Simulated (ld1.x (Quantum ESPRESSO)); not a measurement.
## Po: variants of one TM semilocal potential

Base potential:

Po (Z = 84), norm-conserving Troullier–Martins (semilocal form), made with ld1.x (Quantum ESPRESSO) 7.5 (LDA (PZ), scalar-relativistic). Core [Xe] 4f14 5d10, reference 6s2 6p4. Waves: 6s (bound): rc 1.95 bohr; 6d channel at 0.4 Ry: rc 1.70 bohr; 6p (bound): rc 2.20 bohr. Local part: the p channel. Core correction: none.

Cutoffs, loose and tight: the cutoffs (Ry, on a coarse ladder) from which the occupation-weighted sum of valence levels, in a spherical-Bessel basis at the reference potential, stays within 10 and 1 mRy of its value at 400 Ry. They do not see the model core or the augmentation charge, which bear on the density cutoff. Test errors are all-electron minus pseudo excitation energies from the reference, over the configurations 6s2 6p3; 6s2 6p2; 6s2 6p1; 6s1 6p4; 6s0 6p6; 6s2 6p0; 6s2 6p3.5 (two spin-polarised tests are not counted in the largest error). A dash means not determined; rows that change the core or the reference have their own tests.

A true bound ghost makes a file unfit for plane-wave use even where its test errors are small: the radial tests pick states by their node count and pass the ghost by.

In the semilocal form every listed channel keeps its own potential, so the choice of the local channel does not act on these tests. It acts once the file is put into the separable form.

A semilocal file is local in each channel, so a ghost entry of none says nothing of the separable form that plane-wave codes build from it.

| change | outcome | cutoff, loose | cutoff, tight | bound ghosts | largest test error (meV) |
| --- | --- | --- | --- | --- | --- |
| base | generated | 30 Ry | 50 Ry | none | +223 |
| wave 6d channel at 0.4 Ry: rc 1.70 bohr becomes 6d channel at -0.11 Ry: rc 1.70 bohr | generated | 30 Ry | 50 Ry | none | +223 |
| all radii scaled by about 1.34 (s 2.62, p 2.94, d 2.28 bohr) | generated | 18 Ry | 25 Ry | none | +252 |
| wave 6d channel at 0.4 Ry: rc 1.70 bohr becomes 6d channel at 0.4 Ry: rc 2.26 bohr | generated | 30 Ry | 50 Ry | none | +223 |
| core correction a·sin(br)/r model core inside 1.52 bohr | generated | 30 Ry | 50 Ry | none | -404 |
| functional PBE | generated | 30 Ry | 50 Ry | none | +43 |
| local potential the d channel | generated | 30 Ry | 50 Ry | none | +223 |

(1) What comes out with this change to the base: wave 6s (bound): rc 1.95 bohr becomes 6s (bound): rc 1.74 bohr?

(2) What comes out with this change to the base: form changed from semilocal to separable (Kleinman–Bylander), still TM; local potential the s channel?

(3) What comes out with this change to the base: wave 6p (bound): rc 2.20 bohr becomes 6p (bound): rc 2.96 bohr?

Answers

(1) outcome: generated; cutoff, loose: 30 Ry; cutoff, tight: 55 Ry; bound ghosts: none; largest test error (meV): +227.

(2) outcome: generated; cutoff, loose: 30 Ry; cutoff, tight: 50 Ry; bound ghosts: d; largest test error (meV): +223.

(3) outcome: generated; cutoff, loose: 30 Ry; cutoff, tight: 50 Ry; bound ghosts: none; largest test error (meV): +95.

Time and hardware: 10 timed runs behind this took 1.6 to 2 s of wall time each (median 1.9 s), on one thread (processor not recorded).
